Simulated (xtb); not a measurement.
BaF2, triplet, at the geometry of the source list (GFN-xTB shapes and energies of metal compounds can be far from the true ones) (a higher spin typed on purpose: for a closed-shell molecule this is an excited state).

xtb was given this input:
```
$ xtb mol.xyz --gfn 1 --uhf 2 --etemp 10000 --json

# file mol.xyz
3

Ba    -0.00000000    -0.00000000    -0.00000000
F     -0.26440000     1.57390000    -1.38310000
F      0.26440000    -1.57390000     1.38310000
```

What does this run give for the total energy (a free energy at this electronic temperature), dipole moment, partial charges in atom order?


| Property | Result |
|---|---|
| total energy (a free energy at this electronic temperature) | -10.8611 Eh |
| dipole moment | 0.00 D (by symmetry of the linear input geometry; the real ground-state molecule is bent and polar) |
| partial charges in atom order | Ba1 0.70, F2 -0.35, F3 -0.35 |
